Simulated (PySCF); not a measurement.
## TDDFT excited states: C4H6ClN2P

C₄H₆ClN₂P.
Structure used (GFN2-xTB), in Å, numbered top down from 1:
```xyz
14
C4H6ClN2P angstrom
C     -1.8019   -0.4344    0.4962
C     -0.9010   -0.2520   -0.7214
N      0.4480    0.0686   -0.3218
N      1.3351   -0.9018   -0.2321
C      2.4858   -0.4516    0.1900
P      2.5684    1.2700    0.5281
C      0.9038    1.2862    0.0397
Cl    -0.1460    2.6351   -0.0311
H     -1.8604    0.4893    1.0666
H     -2.8025   -0.7112    0.1771
H     -1.4075   -1.2189    1.1372
H     -0.8399   -1.1804   -1.2918
H     -1.2796    0.5487   -1.3612
H      3.2969   -1.1482    0.3022
```

Level of theory: TDDFT CAM-B3LYP/def2-SVPD, vertical, gas phase, core orbitals frozen in the response (PySCF).

Q: What does the calculation give for the low-lying excited states?

A: 

```json
{"state": "S1", "E (eV)": "5.48", "E (kJ/mol)": "529", "λ (nm)": "226.3", "f": "0.175", "|μ| (D)": "2.90", "main configurations (H = HOMO, L = LUMO)": "H→L (92%)"}
{"state": "S2", "E (eV)": "5.84", "E (kJ/mol)": "563", "λ (nm)": "212.4", "f": "0.0096", "|μ| (D)": "0.66", "main configurations (H = HOMO, L = LUMO)": "H-2→L (94%)"}
{"state": "S3", "E (eV)": "5.88", "E (kJ/mol)": "567", "λ (nm)": "210.9", "f": "0.0045", "|μ| (D)": "0.45", "main configurations (H = HOMO, L = LUMO)": "H-1→L (44%), H→L+2 (41%), H→L+1 (10%)"}
{"state": "S4", "E (eV)": "6.15", "E (kJ/mol)": "594", "λ (nm)": "201.5", "f": "0.0001", "|μ| (D)": "0.06", "main configurations (H = HOMO, L = LUMO)": "H→L+4 (59%), H→L+1 (14%), H→L+3 (8%)"}
{"state": "S5", "E (eV)": "6.26", "E (kJ/mol)": "604", "λ (nm)": "198.1", "f": "0.0001", "|μ| (D)": "0.07", "main configurations (H = HOMO, L = LUMO)": "H→L+1 (34%), H→L+3 (28%), H→L+2 (14%)"}
{"state": "S6", "E (eV)": "6.34", "E (kJ/mol)": "612", "λ (nm)": "195.6", "f": "0.0003", "|μ| (D)": "0.12", "main configurations (H = HOMO, L = LUMO)": "H-2→L+2 (66%), H-2→L+1 (16%)"}
{"state": "S7", "E (eV)": "6.53", "E (kJ/mol)": "630", "λ (nm)": "189.9", "f": "0.179", "|μ| (D)": "2.69", "main configurations (H = HOMO, L = LUMO)": "H-1→L (48%), H→L+2 (27%)"}
{"state": "S8", "E (eV)": "6.84", "E (kJ/mol)": "660", "λ (nm)": "181.2", "f": "0.0035", "|μ| (D)": "0.37", "main configurations (H = HOMO, L = LUMO)": "H-3→L (46%), H→L+3 (20%), H→L+4 (8%)"}
```

Triplets (Tamm–Dancoff): T1 3.67 eV, H→L (93%); T2 4.84 eV, H-1→L (73%), H-1→L+2 (16%); T3 5.03 eV, H→L+2 (73%), H→L+1 (16%).

The lowest singlet comes at 226 nm (529 kJ/mol) in the ultraviolet; it is strong; its leading configuration is HOMO→LUMO (92%). The largest oscillator strength of a single state is 0.179. Löwdin shares by element: HOMO phosphorus 36%, carbon 22% or more, nitrogen 11% or more, chlorine 11% (atoms not listed hold the other 19%); LUMO phosphorus 32%, carbon 27% or more, nitrogen 15% or more, chlorine 10% (atoms not listed hold the other 16%). Orbital energies (eV): HOMO-3 -10.36, HOMO-2 -9.22, HOMO-1 -9.04, HOMO -8.12, LUMO 0.25, LUMO+1 1.10, LUMO+2 1.21. The oscillator strengths of these states sum to 0.372; summed over the whole spectrum of an exact calculation they would give the number of electrons, 76 (Thomas–Reiche–Kuhn). Of the 8 states listed, 2 reach f = 0.01 and 3 stay under 0.0005. The window holds the lowest 8 singlets.

The run took 66 s wall on one thread of an Arm Neoverse V1, shared host.

One conformer stands for the species.
